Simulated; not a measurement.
Th+, 89 electrons, occupied as [Rn] 6d1 7s2 (the NIST ground configuration). All-electron calculation, scalar-relativistic Kohn-Sham, PBEsol, spin-unpolarised, spherical densities, point nucleus; hard spherical wall at 2.5 bohr. Program: a radial shooting solver on a logarithmic mesh with Libxc functionals.

Radial electron density D(r) = 4 pi r^2 rho(r):

r (bohr)  D(r) (e/bohr)
0.001616          36.57
0.002121          50.20
0.002762          66.40
0.003626          85.35
0.004721          104.0
0.006148          119.6
0.008069          128.5
0.01051           127.4
0.01368           119.4
0.01796           113.6
0.02338           123.1
0.03045           149.6
0.03997           173.9
0.05204           168.2
0.06831           143.0
0.08895           144.7
0.1158            167.4
0.152             146.9
0.198             104.5
0.2578            111.2
0.3383            113.9
0.4406            70.35
0.5737            42.30
0.753             33.89
0.9805            22.63
1.287             14.85
1.676             11.67
2.182             4.031

D(r) has 4 maxima, at r = 0.00895, 0.0436, 0.122, 0.302 bohr, and minima at 0.0178, 0.0770, 0.216 bohr, inside which lie 1.84, 10.85, 30.11 electrons.

Time and hardware: the calculation behind this took 0.18 s (wall time) on one thread (processor not recorded).
